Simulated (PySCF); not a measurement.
Constitutional and geometric isomers with formula C2H8OSi. Gas-phase values, no solvent. One relaxed conformer stands for each flexible species; it need not be the lowest. Strings in code marks are SMILES.

Quantity: electronic energy of isomers of C2H8OSi relative to `C[SiH](C)O` (C–Si–O–H torsion 68°), in kcal/mol.

A: `C[C@@H](O)[SiH3]` (Si–C–O–H torsion 178°)
B: `OCC[SiH3]` (H–O–C–C torsion -62°, O–C–C–Si torsion -49°)
C: `C[SiH2]CO` (C–Si–C–O torsion 173°, Si–C–O–H torsion -54°)

Q: Order them by electronic energy of isomers of C2H8OSi relative to `C[SiH](C)O` (C–Si–O–H torsion 68°) (lowest first) at the level r2SCAN-D4/def2-TZVP (PySCF).

A: C (51.6 kcal/mol), B (56.6 kcal/mol), A (59.6 kcal/mol)
